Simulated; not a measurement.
Basis-set extrapolation for C$_{4}$H$_{6}$Si, SMILES `C=C1[SiH2]C1=C` (PBE0-D4/def2-TZVP geometry, frozen core). Multiplicity 1, RHF reference.

```json
{"": "HF", "def2-TZVPP": "-443.848689", "def2-QZVPP": "-443.864210"}
{"": "MP2 correlation", "def2-TZVPP": "-0.753901", "def2-QZVPP": "-0.802616"}
{"": "CCSD(T) correlation", "def2-TZVPP": "-0.835387", "def2-QZVPP": "not run"}
```

Energies in hartree. Use E(X) = E(∞) + A·exp(−7.88·√X) for Hartree–Fock and E(X) = E(∞) + B·X^(−2.97) for correlation, with X = 3 and 4, and add CCSD(T) minus MP2 of the smaller set to the MP2 limit.

Task: What is the CCSD(T) energy at the basis-set limit?

Result: HF limit: -443.864210 + (-0.015521) × 0.13774 = -443.86635. MP2 limit: -0.802616 + (-0.048715) × 0.74074 = -0.83870. Higher-order term: -0.835387 − (-0.753901) = -0.08149. Total: -444.78654 hartree, 269.0 kJ/mol below CCSD(T)/def2-TZVPP.

Wall-clock times of runs on this molecule (11 atoms): PBE0-D4/def2-TZVPP single point, 3.8 s; CCSD(T)/def2-TZVPP single point, 1.7 min. They ran on 4 threads of AMD EPYC 7R43. The hosts were shared, and the program was a development build.
